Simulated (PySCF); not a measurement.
## What settings do to a single point of [Dy(CH3)2]+

The sound run of [Dy(CH3)2]+ (singlet in the valence; each metal's 4f electrons, 9 of them, lie in its core potential, out of spins and levels) uses PySCF 2.14.0, RKS r2SCAN, Dy lcecp-1-SVP with ECP55, C def2-SVP, H def2-SVP; non-relativistic Hamiltonian with scalar-relativistic core potentials where named; density fitting; no spin-orbit coupling, grid (50, 194), threshold 1e-8 Eh and 55 cycles, at the relaxed geometry:

```xyz
9

Dy    1.4373   -0.3561   -0.0011
C     0.0210   -0.0253    1.7323
H    -0.9572   -0.5113    1.5505
H     0.4009   -0.3894    2.7065
H    -0.1961    1.0560    1.8539
C     0.0217    0.0111   -1.7262
H    -0.8939    0.5289   -1.3840
H     0.4711    0.6239   -2.5326
H    -0.3071   -0.9372   -2.1993
```

There Dy1 has a Mulliken charge of 1.26 e and the dipole about the centre of mass is 3.44 D. Each run below changes one thing and starts from free metal ions and neutral atoms unless it says otherwise; with 55 cycles, smearing, a level shift and second-order steps follow where DIIS fails, and their cycles count. Energy shifts count from the sound run. On f atoms grids over 110 angular points are at least (60, 302).

```
                                                       change    outcome  cycles  energy shift (eV)  largest force component (eV/Å)  charge on Dy1 (e)  dipole about the centre of mass (D)
                                              threshold 1e-06  converged       9             0.0000                            0.02               1.26                                 3.44
                       H5 put 1.1 Å from Dy1, limit 92 cycles  converged      10              12.63                           27.36               1.02                                 3.21
                                       all coordinates × 1.05  converged      10               0.41                            1.55               1.30                                 3.80
start from a density of up to 30 smeared cycles (not counted)  converged       8             0.0000                            0.02               1.26                                 3.44
```

(1) How does the run with this change end: charge changed by +5, spin kept, limit 100 cycles?

Unsound on purpose, so not properties of the compound: H5 put 1.1 Å from Dy1, limit 92 cycles.

Forces carry noise of the integration grid, about 0.01 to 0.03 eV/Å.

No frequency check is given that shows the relaxed geometry to be a minimum. An lcecp potential fixes the number of 4f electrons, so in runs with it no electron can move into or out of that shell.

## Answers

(1) outcome refused.

Cost: 6 of the runs behind this (PySCF; inputs of 9 atoms) needed 5.5 s to 2.7 min of wall time each (median 6 s), on 2 threads of Arm Neoverse V1. The hosts were shared with other jobs, which can slow a run.
